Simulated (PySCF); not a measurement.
The dipole of C3H12HfSSi ((Me)3Hf-S-SiH3) from its density and from atomic charges.

Coordinates (PBE0-D3(BJ)/def2-SVP, Å) and charges (e) from the PBE0/pcSseg-1 (def2-TZVP on Hf) density (PySCF):

```
atom       x       y       z  Mulliken  ESP-fitted
 Hf1   0.179   0.066   0.477   +0.8988     +1.1480
  C2   1.245  -1.536  -0.601   -0.6799     -0.7185
  C3   1.391   0.520   2.259   -0.6854     -0.5555
  C4   0.209   1.890  -0.766   -0.6789     -0.7325
  S5  -2.090  -0.610   1.195   -0.5151     -0.4697
 Si6  -2.651  -0.808  -0.849   +0.4459     +0.4054
  H7   1.373  -1.306  -1.674   +0.1519     +0.1524
  H8   2.255  -1.659  -0.165   +0.1527     +0.1539
  H9   0.736  -2.514  -0.530   +0.1559     +0.1147
 H10   2.336   1.032   2.004   +0.1484     +0.1015
 H11   1.655  -0.397   2.818   +0.1508     +0.1037
 H12   0.839   1.180   2.955   +0.1515     +0.1070
 H13  -0.736   2.460  -0.711   +0.1554     +0.1184
 H14   0.401   1.671  -1.832   +0.1527     +0.1541
 H15   1.017   2.559  -0.412   +0.1514     +0.1586
 H16  -3.717   0.160  -1.238   -0.0437     -0.0668
 H17  -1.425  -0.492  -1.671   -0.0686     -0.1086
 H18  -3.075  -2.198  -1.182   -0.0438     -0.0659
```

What dipole does each set of charges give (1 e·Å = 4.803 D), and what does the density give?

The full density gives (0.75, 0.22, -1.12) D, 1.37 D in size; dipole vectors point from the negative to the positive end.

| scheme | μx | μy | μz | size (D) | share of the full size (%) | angle to the full dipole (°) |
| --- | --- | --- | --- | --- | --- | --- |
| Mulliken | 0.00 | -0.02 | -2.93 | 2.93 | 215 | 35 |
| ESP-fitted | 0.83 | 0.26 | -1.15 | 1.44 | 106 | 2 |

Which set comes closest?

Length of the difference vector: ESP-fitted 0.10 D, Mulliken 1.97 D. Closest: ESP-fitted. 

With the origin at the mean of the coordinates, (-0.003, 0.001, 0.004) Å, which are the largest single terms, by size, of the ESP-fitted dipole along the direction of the full one?

S5 +5.00, C4 -3.72, C2 -3.20, C3 +2.69, Si6 -1.71 D; all 18 atoms together +1.44 D. The single terms depend on the origin, their sum doesn't.

Give the size of the full dipole in other units.

1.37 D = 0.537 au = 0.284 e·Å = 4.55 × 10⁻³⁰ C·m.

Isolated species at its PBE0-D3(BJ)/def2-SVP geometry, gas phase. Atoms past krypton carry effective core potentials; spin–orbit coupling is left out.

Cost: the PBE0/pcSseg-1 Hf:def2-TZVP NMR shielding run behind this (18 atoms in its input) needed 66 s (wall time) on one thread of Intel Xeon Platinum 8259CL, with a peak memory of 1.2 GiB. The host was shared with other jobs, which can slow a run.
